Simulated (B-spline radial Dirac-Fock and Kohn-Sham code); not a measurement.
Form factor and incoherent scattering function of Pa³⁸⁺

System: the Pa³⁸⁺ ion, [Kr] 4d10 4f7.

The computed values come from a B-spline atomic structure program: configuration-average Dirac-Fock orbitals. f₀ is the Fourier transform of the spherical electron density, S the Waller-Hartree incoherent function, and s = sin θ/λ.

```tsv
s (Å⁻¹)	f₀	S
0	53.000	0.000
0.04	52.958	0.031
0.05	52.934	0.049
0.06	52.905	0.070
0.08	52.831	0.124
0.1	52.737	0.194
0.12	52.621	0.278
0.15	52.410	0.433
0.18	52.154	0.620
0.22	51.743	0.919
0.27	51.124	1.367
0.33	50.234	2.004
0.41	48.821	3.004
0.5	46.966	4.293
0.61	44.398	6.037
0.75	40.824	8.398
0.92	36.326	11.292
1.13	31.018	14.688
1.38	25.619	18.338
1.7	20.560	22.433
2.08	16.851	26.635
2.56	14.130	31.029
3.14	11.719	35.068
```

f₀ starts at the number of electrons, 53, and has fallen to half at s ≈ 1.34 Å⁻¹. The sum of ⟨r²⟩ over the electrons is 3.587 bohr².
